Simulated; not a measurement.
Polarisabilities and homonuclear dispersion coefficients (atomic units). All-electron calculation, scalar-relativistic Kohn-Sham, LDA (Slater exchange, Perdew-Wang correlation), spin-polarised, spherical densities, finite nucleus; open shells are filled with parallel spins first (spin-orbit coupling, left out, can overturn this in heavy ions); Fermi nuclear charge, rms radius of each element as measured or else 0.836 A^(1/3) + 0.57 fm. Program: a radial shooting solver on a logarithmic mesh with Libxc functionals. Response by self-consistent Sternheimer equations with the Hartree and adiabatic LDA kernel, the relativistic mass of each level held fixed and spin-orbit coupling left out. For heavy and open-shell atoms this level of theory can miss by tens of per cent. "Uncoupled" leaves out the induced potential. Quadrupole and octupole values are given only where no p, d or f shell is open.

species      configuration  alpha1 (bohr^3)  alpha1, uncoupled  alpha2 (bohr^5)  alpha3 (bohr^7)     C6    C8  recommended alpha1
Ar                    [Ar]            12.03              18.00            61.52            693.0  70.68  1905    11.083 +/- 0.007
S2+           [Ne] 3s2 3p2            7.239              12.03                -                -  26.08     -                   -
Pa+           [Rn] 5f2 7s2            82.67              172.7                -                -   1097     -                   -
Te       [Kr] 4d10 5s2 5p4            40.70              64.17                -                -  447.5     -            38 +/- 4
Th+           [Rn] 6d1 7s2            81.91              136.7                -                -   1158     -                   -

Recommended values: Schwerdtfeger and Nagle, table of static dipole polarisabilities (2023 update), measured or computed.

Cost: 5 timed runs behind this took 0.34 to 3 s of wall time each (median 2 s), on one thread (processor not recorded).
